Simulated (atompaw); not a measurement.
# Building the PAW (atompaw) potential for polonium (Po) (LDA (PW92), scalar-relativistic).

atompaw 4.2.0.5 input, output lines left out:

```
Po 84
LDA-PW scalarrelativistic loggrid 2001 logderivrange -15 5 501
6 6 5 4 0 0
6 1 4
0 0 0
c
c
c
c
v
v
c
c
c
v
v
c
c
v
c
2
1.75 1.60 1.40 1.30
n
n
y
-1.25
n
custom rrkj gramschmidtortho besselshape
3 0 troulliermartins
1.25
1.75
1.55
1.75
1.75
1.75
```

All-electron outer shells of the reference configuration (LDA (PW92), scalar-relativistic, ld1.x):

```
shell  level (eV)  outermost node (bohr)  outermost maximum (bohr)
   4d     -458.76                   0.18                      0.38
   4f     -173.48                      –                      0.34
   5s     -172.13                   0.43                      0.76
   5p     -106.27                   0.47                      0.83
   5d      -33.34                   0.50                      0.99
   6s      -17.20                   0.96                      1.79
   6p       -5.81                   1.11                      2.30
```

Does the generator finish with these settings?

Yes, a potential is produced.

Estimate the cutoffs (Ry, on a coarse ladder) from which the occupation-weighted sum of valence levels, in a spherical-Bessel basis at the reference potential, stays within 10 and 1 mRy of its value at 400 Ry.

55 Ry and 90 Ry.

What does a ghost test show?

No extra level below or beside the all-electron valence levels (s, p, d, f tested).

Is the overlap operator S = 1 + Σ q|β⟩⟨β| positive definite (Bessel basis up to 400 Ry)?

Yes: its lowest eigenvalue is 0.12 (d channel).

The atompaw run behind this took 18 s on one thread (processor not recorded).
